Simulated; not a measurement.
Computed with an electronic-structure code on PBE0-D4/def2-TZVP structures; ΔE is electronic, products minus reactants. CCSD(T)/CBS adds triple-zeta CCSD(T) − MP2 to the extrapolated MP2 energy (def2 sets, frozen cores). This one scheme is used for every species. DFT in def2-TZVPP. B3LYP here is the variant with VWN-RPA as its local correlation; programs differ in this. For Ge outer-core shells are correlated without core-valence functions, which leaves a few kJ/mol of doubt a bond. Scalar relativity is left out up to krypton.

`C[C](F)(F)[GeH3]` + `[SiH3]N[SiH3]` → `[SiH3][N]([SiH3])[GeH3]` + `CC(F)F`  (ligand exchange at a Ge–C bond)

`C[C](F)(F)[GeH3]`:

Z-matrix (Å, degrees):
```
C
C 1 1.501
H 1 1.091 2 110.2
H 1 1.091 2 110.2 3 -120.4
H 1 1.093 2 109.2 3 119.8
F 2 1.372 1 108.9 3 -62.3
F 2 1.372 1 108.9 3 -177.3
Ge 2 2.003 1 116.2 3 60.2
H 8 1.535 2 108.5 1 59.5
H 8 1.535 2 108.5 1 -59.8
H 8 1.532 2 108.3 1 179.9
```

`[SiH3]N[SiH3]`:

```xyz
10

Si    0.057   -1.522    0.343
N     0.592    0.112    0.194
Si   -0.261    1.481   -0.417
H    -1.231   -1.634   -0.385
H    -0.152   -1.928    1.761
H     1.051   -2.463   -0.241
H     1.512    0.303    0.567
H    -1.509    0.982   -1.046
H     0.556    2.211   -1.425
H    -0.615    2.458    0.651
```

`[SiH3][N]([SiH3])[GeH3]`:

Cartesian coordinates in Å:
```
Si -0.993 -0.478 -1.380
N 0.039 -0.032 -0.068
Si 1.646 0.574 -0.262
Ge -0.656 -0.103 1.653
H -2.074 0.520 -1.612
H -0.173 -0.590 -2.615
H -1.651 -1.784 -1.095
H 1.694 2.062 -0.316
H 2.463 0.144 0.907
H 2.238 0.039 -1.514
H -2.187 -0.128 1.523
H -0.191 1.148 2.417
H -0.154 -1.372 2.360
```

`CC(F)F`:

Cartesian coordinates in Å:
```
C -0.354 -0.618 0.332
C 0.365 0.565 -0.239
F -0.511 1.576 -0.487
F 0.941 0.238 -1.428
H -1.119 -0.951 -0.371
H -0.827 -0.343 1.275
H 0.351 -1.430 0.510
H 1.153 0.963 0.409
```

```
             level  ΔE (kJ/mol)  difference from CCSD(T)/CBS
            PBE-D4        -43.4                         11.1
         r2SCAN-D4        -47.9                          6.6
           PBE0-D4        -50.8                          3.7
          B3LYP-D4        -50.5                          4.0
           ωB97X-V        -50.9                          3.6
           ωB97M-V        -49.9                          4.6
            B2PLYP        -52.0                          2.5
               PBE        -39.3                         15.2
            r2SCAN        -46.8                          7.7
              PBE0        -47.2                          7.3
             B3LYP        -43.9                         10.6
     HF/def2-TZVPP        -64.8                        -10.3
    MP2/def2-TZVPP        -62.7                         -8.2
SCS-MP2/def2-TZVPP        -62.9                         -8.4
   CCSD/def2-TZVPP        -58.7                         -4.2
CCSD(T)/def2-TZVPP        -58.4                         -3.9
     HF/def2-QZVPP        -65.5                        -11.0
    MP2/def2-QZVPP        -60.8                         -6.3
SCS-MP2/def2-QZVPP        -61.0                         -6.5
      HF/CBS(def2)        -65.6                        -11.1
     MP2/CBS(def2)        -58.9                         -4.4
    CCSD/CBS(def2)        -54.9                         -0.4
       CCSD(T)/CBS        -54.5                            0
```

Largest T1 diagnostic among the species: 0.012.

The D4 term adds −6.6 kJ/mol with B3LYP and −3.7 kJ/mol with PBE0; it sums over pairs of atoms, weighted by their polarisabilities, and B3LYP, whose exchange is more repulsive, gets the larger term. From PBE to PBE0 (25 % exact exchange), in def2-TZVPP and without D4, ΔE moves by −7.8 kJ/mol.

CCSD(T)/CBS has its own doubt, a few kJ/mol and more with outer-core shells, so smaller differences from it don't rank the levels.

Wall-clock times of runs on species here (8 to 13 atoms): PBE-D4/def2-TZVPP single point (4 runs), 2.3 to 3.6 s each on 2 to 4 threads; B3LYP-D4/def2-TZVPP single point (4 runs), 2.9 to 8 s each on 2 to 4 threads; wB97X-V/def2-TZVPP single point (4 runs), 7 to 12 s each on 2 to 4 threads; CCSD(T)/def2-QZVPP single point, 17 s on one NVIDIA H100 GPU, with 2 threads; PBE0-D4/def2-TZVP relaxation (4 runs), 15 s to 2.6 min each on 2 to 4 threads; CCSD(T)/def2-TZVPP single point (4 runs), 13 s to 5.4 min each on 2 to 4 threads, plus one NVIDIA H100 GPU for one of the runs. They ran on Arm Neoverse V1 or Arm Neoverse V2 (where recorded). Some hosts and some GPUs were shared with other jobs. The program was a development build.
